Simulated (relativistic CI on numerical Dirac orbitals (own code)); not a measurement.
**At17+: q coefficients and field-shift factors**

Computed by Dirac-Coulomb-Breit CI, orbitals from a KLI potential per configuration, derivatives by finite differences, unscaled Slater integrals, QED left out (own radial code, finite nucleus).

CI space (outside the closed core [Kr] 4d10 4f14): 5s2 5p6, 5s2 5p5 5d, 5s 5p6 5d, 5s2 5p5 5f, 5s 5p6 5f, 5p6 5d2, 5p5 5d3, 5p5 5d2 5f. Double excitations out of closed p, d and f shells are left out; levels of such configurations are missing from the list, as are those of other unlisted configurations, and high levels can miss mixing partners.

With x = (α/α₀)² − 1 an excitation energy changes as ω = ω₀ + qx; K = 2q/ω₀ is the relative enhancement. Terms are leading LS components, so labels can repeat. The field-shift factor is F = δν/δ⟨r²⟩ for the transition from the lowest level.

Lowest level 5s2 5p6 1S_0.

```tsv
Level	ω₀ (cm⁻¹)	q (cm⁻¹)	F (GHz/fm²)
5s2 5p5 5d 3P°_0	597685	21480	18.5
5s2 5p5 5d 3P°_1	613737	27550	18.8
5s2 5p5 5d 3F°_3	628755	23590	17.5
5s2 5p5 5d 3D°_2	633795	24650	18.5
5s2 5p5 5d 3F°_4	661029	69830	20.5
5s2 5p5 5d 1D°_2	671492	69990	21.7
5s2 5p5 5d 3D°_3	693802	68520	23
5s2 5p5 5d 3D°_1	758678	101200	9.92
5s2 5p5 5d 3F°_2	909251	405600	-99.3
5s2 5p5 5d 3P°_2	959975	452300	-93.8
5s2 5p5 5d 3F°_3	968884	452000	-94.7
5s2 5p5 5d 1P°_1	1002219	361100	-80
5s 5p6 5d 3D_1	1339323	348700	-875
5s 5p6 5d 3D_2	1357005	370000	-910
5s 5p6 5d 3D_3	1393223	375100	-831
5s2 5p5 5f 3G_5	1440831	65050	51.7
5s2 5p5 5f 3G_4	1441004	57960	50.6
5s 5p6 5d 1D_2	1447355	397200	-979
5s2 5p5 5f 1F_3	1452811	59990	46.8
5s2 5p5 5f 3F_4	1464021	64140	52.3
5s2 5p5 5f 3D_1	1466047	199100	-402
5s2 5p5 5f 3F_2	1470806	158100	-241
5s 5p6 5d 3D_3	1480873	225100	-414
```

At this charge energies of transitions that change n are usually good to better than 1 %, and those within a shell (Δn = 0) to a few per cent.

Q: Which transition from the lowest level has the largest |K|?

A: 5s2 5p5 5d 3P°_2 at 959975 cm⁻¹, K = 0.942.
